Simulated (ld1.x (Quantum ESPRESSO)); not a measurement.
## Building the PAW potential for Zr (PBE, scalar-relativistic).

- Element: zirconium (Zr)
- Generator: ld1.x (Quantum ESPRESSO) 7.5
- Type: PAW
- Functional: PBE
- Relativity: scalar-relativistic
- Frozen core: [Ar] 3d10 4s2
- Valence charge: 10
- Reference configuration: 4p6 4d2 5s1.75 5p0 (charge +0.25)
- Partial waves: 5s (bound): rcut 2.75, rcutus 3.70 bohr; 5s channel at -0.1 Ry: rcut 2.75, rcutus 3.70 bohr; 4p (bound): rcut 1.95, rcutus 2.70 bohr; 5p (bound, empty): rcut 1.95, rcutus 2.70 bohr; 4d (bound): rcut 2.05, rcutus 2.30 bohr; 4d channel at 0.5 Ry: rcut 2.05, rcutus 2.30 bohr
- Local potential: all-electron potential smoothed inside 2.75 bohr (lloc = -1)
- Core correction: Bessel-smoothed model core, default radius (core density twice the valence density)
- Augmentation charge: BESSEL, radius 1.55 bohr

(1) Estimate the cutoffs (Ry, on a coarse ladder) from which the occupation-weighted sum of valence levels, in a spherical-Bessel basis at the reference potential, stays within 10 and 1 mRy of its value at 400 Ry.

(2) Does the potential have ghost states?

(3) Is the overlap operator S = 1 + Σ q|β⟩⟨β| positive definite (Bessel basis up to 400 Ry)?

(4) Which valence shell sets the plane-wave cutoff?

## Answers

(1) 18 Ry and 21 Ry.

(2) No extra level below or beside the all-electron valence levels (s, p, d, f tested).

(3) Yes: its lowest eigenvalue is 0.10 (p channel).

(4) 4d: its level needs 18 Ry to come within 1 mRy, against 12 Ry for 4p.

Its largest configuration-test error is +24 meV (4p6 4d2 5s0 5p0). Test run stopped at test 7 of 7 (negative rho), 1 before it not solved. Not counted: 4p6 4d1 5s0 5p0 (solver errors, printed error -410 eV).

Time and hardware: the run behind this needed 1.7 s on one thread (processor not recorded).
